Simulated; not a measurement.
Sg2+, 104 electrons, occupied as [Rn] 5f14 6d3 7s1 (the NIST ground configuration).

Method: Dirac Kohn-Sham, PBE, spin-unpolarised, spherical densities, point nucleus; open shells fill j = l - 1/2 first; computed with a radial shooting solver on a logarithmic mesh with Libxc functionals.

Energy parts (eV):
part                       energy
total                 -1110970.10
kinetic                1519814.61
electron-nucleus      -3014954.01
Hartree                 401308.39
exchange-correlation    -17139.09

Orbitals (lengths in bohr, moments of r in powers of bohr):
| orbital | occ. | eigenvalue (eV) | <1/r> | <r^4> |
|---|---|---|---|---|
| 1s1/2 | 2 | -165957.8 | 165.8 | 8.679e-08 |
| 2s1/2 | 2 | -32852.91 | 43.44 | 0.00001085 |
| 2p1/2 | 2 | -31778.52 | 43.14 | 5.907e-06 |
| 2p3/2 | 4 | -23782.06 | 26.91 | 0.00001510 |
| 3s1/2 | 2 | -8665.411 | 15.37 | 0.0003885 |
| 3p1/2 | 2 | -8185.714 | 15.21 | 0.0003211 |
| 3p3/2 | 4 | -6275.837 | 10.88 | 0.0006324 |
| 3d3/2 | 4 | -5577.683 | 10.78 | 0.0003854 |
| 3d5/2 | 6 | -5230.974 | 10.07 | 0.0004608 |
| 4s1/2 | 2 | -2402.286 | 6.554 | 0.007416 |
| 4p1/2 | 2 | -2179.314 | 6.416 | 0.007309 |
| 4p3/2 | 4 | -1647.470 | 4.943 | 0.01318 |
| 4d3/2 | 4 | -1313.792 | 4.773 | 0.01280 |
| 4d5/2 | 6 | -1223.531 | 4.521 | 0.01483 |
| 4f5/2 | 6 | -784.2471 | 4.297 | 0.01285 |
| 4f7/2 | 8 | -758.3492 | 4.203 | 0.01378 |
| 5s1/2 | 2 | -595.3810 | 2.998 | 0.1138 |
| 5p1/2 | 2 | -500.7195 | 2.875 | 0.1286 |
| 5p3/2 | 4 | -355.7970 | 2.304 | 0.2345 |
| 5d3/2 | 4 | -221.8271 | 2.091 | 0.3352 |
| 5d5/2 | 6 | -200.8627 | 1.986 | 0.3958 |
| 5f5/2 | 6 | -48.5443 | 1.541 | 1.372 |
| 5f7/2 | 8 | -44.8472 | 1.497 | 1.558 |
| 6s1/2 | 2 | -107.8403 | 1.274 | 2.420 |
| 6p1/2 | 2 | -77.4554 | 1.148 | 3.592 |
| 6p3/2 | 4 | -52.2023 | 0.9035 | 7.994 |
| 6d3/2 | 3 | -20.7250 | 0.6353 | 36.13 |
| 6d5/2 | 0 | -19.0238 | 0.5943 | 46.11 |
| 7s1/2 | 1 | -21.5473 | 0.4750 | 92.56 |

The highest occupied level is 6d3/2 at -20.725 eV. Summed over all electrons, <r^2> = 60.40 bohr^2, which gives a Langevin (diamagnetic) susceptibility term of -47.8 x 10^-6 cm^3/mol. For comparison, the ionisation energy in NIST's Atomic Spectra Database is 25.8 eV (semi-empirical). In exact Kohn-Sham theory the highest level is minus the ionisation energy, but local and semilocal functionals leave it too shallow, through self-interaction and a potential that decays too fast; potentials with the right tail come closer. The density falls to 0.001 e/bohr^3 at r = 4.06 bohr.

Beside tabulated values, note that spin-unpolarised runs miss the spin-polarisation part of the exchange energy of open shells.

Cost: the calculation behind this took 0.21 s (wall time) on one thread (processor not recorded).
